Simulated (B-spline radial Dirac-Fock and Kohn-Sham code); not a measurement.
**Characteristic X-ray lines: Mt¹¹⁺**

System: the Mt¹¹⁺ ion, configuration [Rn] 5f12 (tabulated as the ground configuration, which this calculation does not bear out).

Level of theory: Dirac-Fock ΔSCF + Breit + QED; a radial finite-basis atomic code. A line energy is the difference of two single-hole energies; the list is a selection of electric-dipole transitions between resolved j subshells. Correlation and solid-state effects are left out.

| line | energy (eV) | wavelength (Å) |
| --- | --- | --- |
| Kβ2' | 175444.9 | 0.070668 |
| Kβ2'' | 174814.9 | 0.070923 |
| Kβ1 | 170431.7 | 0.072747 |
| Kβ3 | 168212.3 | 0.073707 |
| Kα1 | 151769.9 | 0.081692 |
| Kα2 | 142595.6 | 0.086948 |
| Lγ4 | 35368.3 | 0.35055 |
| Lγ6 | 34458.4 | 0.35981 |
| Lγ3 | 33916.1 | 0.36556 |
| Lγ2 | 33286.0 | 0.37248 |
| Lγ1 | 33217.8 | 0.37325 |
| Lγ5 | 31980.5 | 0.38769 |
